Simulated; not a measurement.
Species: Ac. Configuration: [Rn] 6d1 7s2 (the NIST ground configuration). All-electron calculation, non-relativistic Kohn-Sham, PBE, spin-unpolarised, spherical densities, point nucleus; relativity is left out, which matters for an element this heavy. Program: a radial shooting solver on a logarithmic mesh with Libxc functionals.

Normalised radial functions P(r) = r R(r), r in bohr:

```
   r/bohr * 6s (the largest magnitude, 0.904, reaches the edge; | marks zero)
 0.002862                             | *
 0.004662                             |  *
 0.007595                             |  *
  0.01237                             |  *
  0.02016                             *
  0.03284                          *  |
  0.05307                        *    |
  0.08645                             |*
   0.1408                             |      *
   0.2294                        *    |
   0.3737                       *     |
   0.6088                             |             *
   0.9918                         *   |
    1.616  *                          |
    2.632                *            |
    4.288                           * |
    6.929                             *
    11.29                             *
```

6s: eigenvalue -32.421 eV, 5 radial nodes at r = 0.0216, 0.0799, 0.197, 0.429, 0.939 bohr, <r> = 1.80 bohr, 90 % of the charge inside 2.55 bohr.

Timing: the run behind this took 0.17 s of wall time on one thread (processor not recorded).
